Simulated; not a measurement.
Results at the PBE0-D4/def2-TZVP geometry: LUMO energy (PBE0/def2-TZVPP) -2.10 eV; HOMO energy (ωB97M-V/def2-TZVPP) -10.81 eV; size of the dipole moment (ωB97M-V/def2-TZVPP) 0.61 D.

Each molecule was computed in one conformer, which needn't be the lowest.

Q: Which molecule gave them?
A. `[OH][SnH]([Br])[Br]`
B. `C[O][SnH2][SeH]`
C. `C[NH][SnH]([F])[O]C`
D. `C[NH][SnH]([Cl])[O]C`

A: A. The others give `C[NH][SnH]([F])[O]C`: -0.65, -9.38, 2.94; `C[NH][SnH]([Cl])[O]C`: -0.79, -9.37, 2.61; `C[O][SnH2][SeH]`: -0.82, -9.38, 1.50.

Wall-clock times of runs on species here: PBE0-D4/def2-TZVP vibrational analysis (2 runs), 1.8 to 7.6 min each. They ran on 2 to 4 threads of Arm Neoverse V2 (where recorded). Some shared hosts; development build.
